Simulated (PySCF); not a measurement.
# Multinuclear NMR of 3,3,4,4,4-pentafluorobut-1-ene

Atoms are numbered as in `[CH2:1]=[CH:2][C:3]([F:4])([F:5])[C:6]([F:7])([F:8])[F:9]`; H(Xn) means a hydrogen on atom n. Ha(C1) is cis to C3; Hb(C1) is trans to C3.

- PBE0/pcSseg-1 with gauge-including orbitals
- GFN2-xTB geometry
- spin–spin couplings from B3LYP/pcJ-1 (spin–dipole term only in couplings to heteroatoms)
- run in PySCF 2.14
- no solvent model, non-relativistic Hamiltonian, averaged over atoms made equivalent by symmetry, fast rotation or ring inversion, one conformer

Task: What are the 19F shifts?

Result: 
```tsv
atoms	environment	σ (ppm)	δ (ppm)
F7/F8/F9	fluorine of a CF3 group	269.1	-82.2
F4/F5	fluorine of a CF2 group	311.4	-120.3
```

Shieldings were converted by a linear fit to measured shifts: 19F (scatter 6.0 ppm rms, 7.0 ppm with the 5 outliers that the fit left out vs CFCl3, solution or neat liquid, with a term for F on sp3 carbon). Occasional misses reach two or three times the rms, and more in compound classes unlike the fitted ones. Couplings are scaled by factors fitted to measured values: 2J(H,H) × 0.95 (rms 1.3 Hz), 3J(H,H) × 0.92 (rms 0.5 Hz), 1J(C,F) × 0.77 (rms 8.7 Hz), 2J(C,F) × 1.14 (rms 1.9 Hz, 10.1 with 1 outliers), 3J(C,F) × 1.46 (rms 1.5 Hz); all others are unscaled and can be 10–30 % off.

Couplings (the largest are listed; each averaged over equivalent pairs): 1J(C6,F7) = -275.5 Hz, 1J(C3,F4) = -241.3 Hz, 2J(F4,F5) = 243.7 Hz, 2J(F7,F8) = 66.8 Hz, 2J(F4,C6) = 43.8 Hz, 2J(C3,F7) = 41.9 Hz, 2J(C2,F4) = 25.5 Hz, 3J(F4,H(C2)) = 10.8 Hz, 3J(C1,F4) = 10.7 Hz, 3J(F4,F7) = -5.0 Hz.

On a 300 MHz spectrometer 19F resonates near 282.3 MHz, so 1 ppm is 282.3 Hz.

Wall-clock times with 12 atoms in the input: PBE0/pcSseg-1 NMR shielding, 16 s; B3LYP/pcJ-1 indirect spin-spin coupling, 2.1 min. They ran on one thread (processor not recorded). The times give a sense of scale, and aren't a controlled comparison.
